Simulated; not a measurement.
Pb3+, configuration [Xe] 4f14 5d10 6s1 (the NIST ground configuration). Calculated with a radial shooting solver on a logarithmic mesh with Libxc functionals: scalar-relativistic Kohn-Sham, SCAN, spin-polarised, spherical densities, finite nucleus; open shells are filled with parallel spins first (spin-orbit coupling, left out, can overturn this in heavy ions); meta-GGA in the generalised Kohn-Sham scheme; Fermi nuclear charge, rms radius 5.5012 fm.

Normalised radial functions P(r) = r R(r), r in bohr:

r           4f up  5d down
0.0007063  0.0000   0.0000
0.001105   0.0000   0.0000
0.001716   0.0000   0.0000
0.002665   0.0000   0.0002
0.004171   0.0000   0.0005
0.006477   0.0000   0.0016
0.01006    0.0002   0.0052
0.01562    0.0009   0.0157
0.02444    0.0043   0.0451
0.03795    0.0188   0.1129
0.05892    0.0730   0.2321
0.09223    0.2455   0.3420
0.1432     0.6362   0.2270
0.2223     1.2047  -0.2275
0.3452     1.5333  -0.5022
0.5404     1.2040   0.0675
0.839      0.5474   0.8668
1.303      0.1288   0.9183
2.039      0.0116   0.4307
3.166      0.0003   0.0881
4.916      0.0000   0.0054

4f up: eigenvalue -163.03 eV, 0 radial nodes, <r> = 0.454 bohr, 90 % of the charge inside 0.720 bohr. 5d down: eigenvalue -49.789 eV, 2 radial nodes at r = 0.183, 0.523 bohr, <r> = 1.26 bohr, 90 % of the charge inside 1.90 bohr.

Empty levels of this run are not shown, since the potential may be unsettled where no density lies.

Time and hardware: the run behind this took 0.24 s of wall time on one thread (processor not recorded).
